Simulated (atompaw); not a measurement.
## Pseudopotential generation for Pu: PAW (atompaw), PBE, scalar-relativistic.

plutonium, PAW, made with atompaw 4.2.0.5 (PBE, scalar-relativistic). Core [Rn], reference 5f6 6d0 7s2 7p0. Waves: 7s (bound): rc 3.00 bohr; 7s channel at 0.05 Ry: rc 3.00 bohr; 7p (bound, empty): rc 3.00 bohr; 7p channel at 0.85 Ry: rc 3.00 bohr; 6d (bound, empty): rc 3.00 bohr; 6d channel at 0.5 Ry: rc 3.00 bohr; 5f (bound): rc 3.00 bohr; 5f channel at 0.35 Ry: rc 3.00 bohr. Local part: troulliermartins scheme with l = 4 at -0.5 Ry, radius 2.30 bohr. Core correction: smooth core density matched at 1.80 bohr. Augmentation charge: sinc compensation charge, radius 2.25 bohr; PAW radius 3.00 bohr; waves and projectors: custom polynom2 7 10 vanderbiltortho.

All-electron outer shells of the reference configuration (PBE, scalar-relativistic, ld1.x):

```csv
shell,level (eV),outermost node (bohr),outermost maximum (bohr)
6s,-49.01,0.75,1.29
6p,-22.38,0.85,1.56
7s,-3.85,1.69,3.47
5f,-1.97,0.42,0.99
6d,-1.32,1.03,2.48
7p,-0.96,2.19,5.18
```

(1) Estimate the cutoffs (Ry, on a coarse ladder) from which the occupation-weighted sum of valence levels, in a spherical-Bessel basis at the reference potential, stays within 10 and 1 mRy of its value at 400 Ry.

(2) Does the potential have ghost states?

(3) Is the overlap operator S = 1 + Σ q|β⟩⟨β| positive definite (Bessel basis up to 400 Ry)?

(4) Which valence shell sets the plane-wave cutoff?

## Answers

(1) 25 Ry and 45 Ry.

(2) Ghost states, extra bound levels that the all-electron valence spectrum of the same l lacks: s at -108.8 eV, p at -23.8 eV. A true bound ghost makes a file unfit for plane-wave use. The logarithmic derivative shows an extra or strongly shifted pseudo pole above the reference energy (s near 1.49 Ry).

(3) Yes: its lowest eigenvalue is 0.23 (s channel).

(4) 5f: its level needs 25 Ry to come within 1 mRy, against 8 Ry for 7s.

Timing: the atompaw run behind this took 25 s of wall time on one thread (processor not recorded).
